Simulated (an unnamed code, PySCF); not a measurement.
Isomers of C5H10. All species are isolated molecules in the gas phase. One relaxed conformer stands for each flexible species; it need not be the lowest. Strings in code marks are SMILES.

Quantity: electronic energy of isomers of C5H10 relative to `C1CCCC1`, in kcal/mol.

Level 1: frozen-core CCSD(T)/cc-pVDZ // PBE0-D3(BJ)/def2-TZVP (unnamed code)
Level 2: PBE-D3(BJ)/def2-TZVP // PBE0-D3(BJ)/def2-TZVP (PySCF)
Level 3: PBE0/cc-pVTZ // PBE0-D3(BJ)/def2-TZVP (unnamed code)
Level 4: SVWN5/6-31G* // PBE0-D3(BJ)/def2-TZVP (PySCF)

```csv
species,level 1,level 2,level 3,level 4
`C/C=C\CC` (C–C–C–C torsion 118°),14.7,13.2,15.6,21.0
`C=C(C)CC` (C–C–C–C torsion 117°),12.8,12.0,14.6,19.5
`C[C@@H]1C[C@H]1C`,19.9,16.9,17.6,19.9
"`C=CCCC` (C–C–C–C torsion -119°, C–C–C–C torsion -178°)",15.4,15.3,17.4,24.0
`CC=C(C)C`,11.8,9.59,12.2,15.9
```
